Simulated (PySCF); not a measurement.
Isomers of C5H10Ge, mass 143.999 u with the commonest isotopes. Level of theory: PBE0-D3(BJ)/def2-SVP geometry optimisation, gas phase in PySCF. One conformer each, none proved a minimum here; rigid rotors.

**Question.** Order these by rotational constant C, smallest first.
A. `[CH3][GeH]1[CH2]C=C[CH2]1`
B. `[CH2:1]=[CH:2][GeH:3]1[CH2:4][CH2:5][CH2:6]1` with C1–C2–Ge3–C4 135°, C2–Ge3–C4–C5 133°, Ge3–C4–C5–C6 -22°, C4–C5–C6–Ge3 22°, C2–Ge3–C6–C5 -133°
C. `C#[C][Ge]([CH3])([CH3])[CH3]` (Ge(CCH)Me3)

**Answer.** B (1414 MHz), A (1683 MHz), C (1807 MHz).

**Question.** Order these by rotational constant A, largest first.
A. Ge(CCH)Me3, `C#[C][Ge]([CH3])([CH3])[CH3]`
B. `[CH2:1]=[CH:2][GeH:3]1[CH2:4][CH2:5][CH2:6]1` with C1–C2–Ge3–C4 135°, C2–Ge3–C4–C5 133°, Ge3–C4–C5–C6 -22°, C4–C5–C6–Ge3 22°, C2–Ge3–C6–C5 -133°
C. `[CH3][GeH]1[CH2]C=C[CH2]1`

**Answer.** B (6705 MHz), C (4294 MHz), A (2904 MHz).

**Question.** Order these by rotational constant B, largest first.
A. `[CH2:1]=[CH:2][GeH:3]1[CH2:4][CH2:5][CH2:6]1` with C1–C2–Ge3–C4 135°, C2–Ge3–C4–C5 133°, Ge3–C4–C5–C6 -22°, C4–C5–C6–Ge3 22°, C2–Ge3–C6–C5 -133°
B. Ge(CCH)Me3, `C#[C][Ge]([CH3])([CH3])[CH3]`
C. `[CH3][GeH]1[CH2]C=C[CH2]1`

**Answer.** C (1998 MHz), B (1808 MHz), A (1503 MHz).

| SMILES | point group | Ia (u·Å²) | Ib (u·Å²) | Ic (u·Å²) | κ | μa (D) | μb (D) | μc (D) |
| --- | --- | --- | --- | --- | --- | --- | --- | --- |
| [CH3][GeH]1[CH2]C=C[CH2]1 | Cs | 117.69 | 252.93 | 300.35 | -0.76 | 0.32 | 0.00 | 0.39 |
| C=[CH][GeH]1[CH2]C[CH2]1 | Cs | 75.38 | 336.30 | 357.47 | -0.97 | 0.32 | 0.00 | 0.36 |
| C#[C][Ge]([CH3])([CH3])[CH3] | – | 174.04 | 279.56 | 279.70 | -1.00 | 0.74 | 0.01 | 0.01 |

Cost: 3 timed runs behind this (PBE0-D3(BJ)/def2-SVP geometry optimisation; inputs of 16 atoms) needed 38 s to 1.7 min of wall time each, on one thread of Arm Neoverse V1 or Intel Xeon Platinum 8488C (where recorded). Some hosts were shared, so the times are rough.
